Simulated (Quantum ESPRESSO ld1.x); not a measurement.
The aim is the protactinium ion Pa2+ in [Rn] 5f2 6d1. What will ld1.x (Quantum ESPRESSO 7.5) do with this input?

```
 &input
    zed=91.0,
    iswitch=1,
    rel=2,
    dft='BLYP',
    config='[Rn] 5f2 6d1',
    lsmall=.true.,
    rmax=5000.0,
    prefix='ld1',
    max_out_wfc=37,
    file_charge='ld1.rho',
 /
```

Answer. Harmless. The energy moves by less than 1e-5 hartree against the default mesh (-27302.66 hartree).

Output (excerpt):

```
     Program LD1 v.7.5 starts

     --------------------------- All-electron run ----------------------------

     dirac relativistic calculation

     atomic number is 91.00
     dft =BLYP   lsd =0 sic =0 latt =0  beta=0.20 tr2=1.0E-14
     Exchange-correlation= BLYP
                           (   1   3   1   3   0   0   0)
     mesh =2629 r(mesh) =4979.77752 a.u. xmin = -8.00 dx = 0.00800
     1 Ry =  13.60569312 eV, c = 137.03599908

     n l j   nl                  e(Ry)          e(Ha)          e(eV)
     Spin orbit split results
     1 0 0.5 1S 1( 2.00)     -8291.7960     -4145.8980   -112815.6318
     2 0 0.5 2S 1( 2.00)     -1542.7930      -771.3965    -20990.7681
     2 1 0.5 2P 1( 2.00)     -1486.8360      -743.4180    -20229.4344
     2 1 1.5 2P 1( 4.00)     -1220.1450      -610.0725    -16600.9182
     3 0 0.5 3S 1( 2.00)      -388.5534      -194.2767     -5286.5386
     3 1 0.5 3P 1( 2.00)      -363.2075      -181.6038     -4941.6900
     3 1 1.5 3P 1( 4.00)      -301.9389      -150.9694     -4108.0874
     4 0 0.5 4S 1( 2.00)       -98.8859       -49.4429     -1345.4111
     4 1 0.5 4P 1( 2.00)       -87.5228       -43.7614     -1190.8088
     4 1 1.5 4P 1( 4.00)       -71.6396       -35.8198      -974.7063
     3 2 1.5 3D 1( 4.00)      -261.7810      -130.8905     -3561.7123
     3 2 2.5 3D 1( 6.00)      -249.2858      -124.6429     -3391.7060
     5 0 0.5 5S 1( 2.00)       -22.4559       -11.2280      -305.5283
     5 1 0.5 5P 1( 2.00)       -18.0934        -9.0467      -246.1729
     5 1 1.5 5P 1( 4.00)       -14.3941        -7.1970      -195.8412
     4 2 1.5 4D 1( 4.00)       -53.5348       -26.7674      -728.3775
     4 2 2.5 4D 1( 6.00)       -50.6072       -25.3036      -688.5458
     6 0 0.5 6S 1( 2.00)        -4.2537        -2.1269       -57.8746
     5 2 1.5 5D 1( 4.00)        -8.0320        -4.0160      -109.2803
     5 2 2.5 5D 1( 6.00)        -7.4875        -3.7437      -101.8722
     4 3 2.5 4F 1( 6.00)       -26.8342       -13.4171      -365.0985
     4 3 3.5 4F 1( 8.00)       -26.0797       -13.0398      -354.8324
     6 1 0.5 6P 1( 2.00)        -3.0080        -1.5040       -40.9259
     6 1 1.5 6P 1( 4.00)        -2.4037        -1.2019       -32.7046
     5 3 2.5 5F 1( 2.00)        -1.0966        -0.5483       -14.9199
     5 3 3.5 5F 1( 0.00)        -1.0441        -0.5221       -14.2058
     6 2 1.5 6D 1( 1.00)        -1.0432        -0.5216       -14.1941
     6 2 2.5 6D 1( 0.00)        -0.9978        -0.4989       -13.5754
     Averaged results
     1 0     1S 1( 2.00)     -8291.7960     -4145.8980   -112815.6318
     2 0     2S 1( 2.00)     -1542.7930      -771.3965    -20990.7681
     2 1     2P 1( 6.00)     -1309.0420      -654.5210    -17810.4236
     3 0     3S 1( 2.00)      -388.5534      -194.2767     -5286.5386
     3 1     3P 1( 6.00)      -322.3617      -161.1809     -4385.9549
     4 0     4S 1( 2.00)       -98.8859       -49.4429     -1345.4111
     4 1     4P 1( 6.00)       -76.9340       -38.4670     -1046.7405
     3 2     3D 1(10.00)      -254.2839      -127.1419     -3459.7085
     5 0     5S 1( 2.00)       -22.4559       -11.2280      -305.5283
     5 1     5P 1( 6.00)       -15.6272        -7.8136      -212.6184
     4 2     4D 1(10.00)       -51.7782       -25.8891      -704.4785
     6 0     6S 1( 2.00)        -4.2537        -2.1269       -57.8746
     5 2     5D 1(10.00)        -7.7053        -3.8526      -104.8354
     4 3     4F 1(14.00)       -26.4031       -13.2015      -359.2321
     6 1     6P 1( 6.00)        -2.6052        -1.3026       -35.4451
     5 3     5F 1( 2.00)        -1.0666        -0.5333       -14.5119
     6 2     6D 1( 1.00)        -1.0160        -0.5080       -13.8229

     final scf error:  7.2E-15 reached in  35 iterations

     Etot =  -54605.328830 Ry,  -27302.664415 Ha, -742943.346939 eV

     Ekin =   66624.367693 Ry,   33312.183846 Ha,  906470.701344 eV
     Encl = -140615.223441 Ry,  -70307.611721 Ha,-1913167.578562 eV
     Eh   =   20325.787030 Ry,   10162.893515 Ha,  276546.420808 eV
     Exc  =    -940.260111 Ry,    -470.130056 Ha,  -12792.890529 eV
```

Run on one thread of a shared host, so times are rough (Intel(R) Xeon(R) Processor @ 2.60GHz): 0.82 s of CPU time, 1.6 s wall, 35 iterations on 2629 mesh points.
